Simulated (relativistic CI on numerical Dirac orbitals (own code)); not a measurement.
Level scheme of Cf⁹⁶⁺

Calculated at this level of theory: Dirac-Coulomb-Breit CI, separate exchange-only KLI orbitals for each configuration, model QED (radiative potential, 1s self-energy scaled to tabulated hydrogen-like ionisation energies), unscaled Slater integrals (own radial code, finite nucleus).

Configuration list: 1s2, 1s 2s, 1s 2p, 1s 3s, 1s 3p, 1s 3d, 1s 4s, 1s 4p, 1s 4d, 1s 4f, 1s 5s, 1s 5p, 1s 5d, 1s 5f, 1s 5g, 1s 6s, 1s 6p, 1s 6d, 2s2. Levels of other configurations are missing.

| No. | Configuration | Term | J | E (10³ cm⁻¹) | % | Landé g | jj configuration (%) |
| --- | --- | --- | --- | --- | --- | --- | --- |
| 1 | 1s2 | 1S | 0 | 0 | 100 |  | closed (100) |
| 2 | 1s 2s | 3S | 1 | 898104 | 100 | 1.752 | 1s 2s (100) |
| 3 | 1s 2p | 3P° | 1 | 899275 | 67 | 1.084 | 1s 2p1/2 (100) |
| 4 | 1s 2p | 3P° | 0 | 900473 | 100 |  | 1s 2p1/2 (100) |
| 5 | 1s 2s | 1S | 0 | 900582 | 100 |  | 1s 2s (100) |
| 6 | 1s 2p | 3P° | 2 | 947552 | 100 | 1.350 | 1s 2p3/2 (100) |
| 7 | 1s 2p | 1P° | 1 | 948104 | 67 | 1.180 | 1s 2p3/2 (100) |
| 8 | 1s 3s | 3S | 1 | 1079919 | 100 | 1.781 | 1s 3s (100) |
| 9 | 1s 3p | 3P° | 1 | 1080201 | 67 | 1.113 | 1s 3p1/2 (100) |
| 10 | 1s 3p | 3P° | 0 | 1080503 | 100 |  | 1s 3p1/2 (100) |
| 11 | 1s 3s | 1S | 0 | 1080572 | 100 |  | 1s 3s (100) |
| 12 | 1s 3p | 3P° | 2 | 1094608 | 100 | 1.378 | 1s 3p3/2 (100) |
| 13 | 1s 3d | 3D | 2 | 1094665 | 60 | 0.977 | 1s 3d3/2 (100) |
| 14 | 1s 3d | 3D | 1 | 1094746 | 100 | 0.560 | 1s 3d3/2 (100) |
| 15 | 1s 3p | 1P° | 1 | 1094784 | 67 | 1.227 | 1s 3p3/2 (100) |
| 16 | 1s 3d | 3D | 3 | 1098179 | 100 | 1.243 | 1s 3d5/2 (100) |
| 17 | 1s 3d | 1D | 2 | 1098228 | 60 | 1.100 | 1s 3d5/2 (100) |
| 18 | 1s 4s | 3S | 1 | 1141188 | 100 | 1.791 | 1s 4s (100) |
| 19 | 1s 4p | 3P° | 1 | 1141296 | 67 | 1.123 | 1s 4p1/2 (100) |
| 20 | 1s 4p | 3P° | 0 | 1141414 | 100 |  | 1s 4p1/2 (100) |
| 21 | 1s 4s | 1S | 0 | 1141447 | 100 |  | 1s 4s (100) |
| 22 | 1s 4p | 3P° | 2 | 1147283 | 100 | 1.388 | 1s 4p3/2 (100) |
| 23 | 1s 4d | 3D | 2 | 1147309 | 60 | 0.987 | 1s 4d3/2 (100) |
| 24 | 1s 4d | 3D | 1 | 1147343 | 100 | 0.577 | 1s 4d3/2 (100) |
| 25 | 1s 4p | 1P° | 1 | 1147358 | 67 | 1.244 | 1s 4p3/2 (100) |
| 26 | 1s 4f | 3F° | 3 | 1148807 | 57 | 0.967 | 1s 4f5/2 (100) |
| 27 | 1s 4d | 3D | 3 | 1148807 | 100 | 1.254 | 1s 4d5/2 (100) |
| 28 | 1s 4f | 3F° | 2 | 1148821 | 100 | 0.713 | 1s 4f5/2 (100) |
| 29 | 1s 4d | 1D | 2 | 1148829 | 60 | 1.114 | 1s 4d5/2 (100) |
| 30 | 1s 4f | 3F° | 4 | 1149512 | 100 | 1.187 | 1s 4f7/2 (100) |

Energies count from the lowest computed level; ° marks odd parity. Filled j subshells are mostly left out of the jj labels.

The mean weight of the leading LS term, summed over parents, in these 30 levels is 87 %, and that of the leading jj configuration (from the same eigenvectors) 100 %, so jj coupling describes them better and the LS labels are nominal.

At this charge energies of transitions that change n are usually good to better than 1 %, and those within a shell (Δn = 0) to a few per cent.

LS names give the leading component of a level, which can be under half, so a name can repeat, a term be missing and a line seem to break the LS rules.

Cost: a run of the calculation behind this needed 3.9 s of wall time on one thread (processor not recorded).
